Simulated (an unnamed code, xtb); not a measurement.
CH5FNSi+: 8 structures ranked

8 gas-phase structures of CH5FNSi+, found in a search over its isomers (lower ones may exist). Each was relaxed with GFN2-xTB; where two conformers were screened, the lower at r2SCAN-D4/def2-SVP is listed:

A. `C[Si](=[NH2+])F`, a singlet
B. `C[NH2+][Si]F`, a singlet
C. `C/[NH+]=[SiH]/F`, a singlet
D. `FC[NH+]=[SiH2]`, a singlet
E. `F[Si@@H]1C[NH2+]1`, a singlet
F. `NC[SiH+]F`, a singlet
G. `C=[NH+][SiH2]F`, a singlet
H. `[NH2+]=C[SiH2]F`, a singlet

Question: Which do you expect lowest at r2SCAN-D4/def2-SVP, and how would the others follow?

Answer: Calculated order at r2SCAN-D4/def2-SVP: A (0.0), G (18.3), B (24.3), C (26.4), E (26.4), H (26.8), F (59.0), D (65.3) kcal/mol. Less than 1 kcal/mol parts C and E; E and H, so the order within those pairs means little.

Energies above the lowest of each column, in kcal/mol; the last columns are at B3LYP-D3(BJ)/def2-SVP geometries and were run for some of them only (a dash: not run or not comparable):

| structure | GFN2-xTB | HF/STO-3G | r2SCAN-D4/def2-SVP | B3LYP-D3(BJ)/def2-SVP | CCSD(T)/def2-TZVP |
| --- | --- | --- | --- | --- | --- |
| A | 0.6 | 7.2 | 0.0 | 0.0 | 0.0 |
| G | 10.8 | 23.5 | 18.3 | 14.7 | 17.3 |
| B | 22.0 | 0.0 | 24.3 | – | – |
| C | 0.0 | 27.1 | 26.4 | – | – |
| E | 25.0 | 25.1 | 26.4 | – | – |
| H | 26.5 | 37.9 | 26.8 | – | – |
| F | 36.0 | 67.2 | 59.0 | – | – |
| D | 33.0 | 46.4 | 65.3 | – | – |

CCSD(T)/def2-TZVP puts A lowest of those it was run on; GFN2-xTB picks C, HF/STO-3G picks B. Some further structures that were screened fall inside this span and aren't listed. Flexible structures stand in one conformer each, not always the lowest. Frequencies (B3LYP-D3(BJ)/def2-SVP) were run for A, G alone.

Over these structures GFN2-xTB departs from r2SCAN-D4/def2-SVP by 11.7 kcal/mol on average once a common shift is removed. The r2SCAN-D4/def2-SVP energy: about 2.2 s on a shared host (unnamed code).

Hardware for the timed runs behind this: 2 threads of AMD EPYC 7R43 (Zen 3). The machines were shared with other jobs. The unnamed code was a development build.
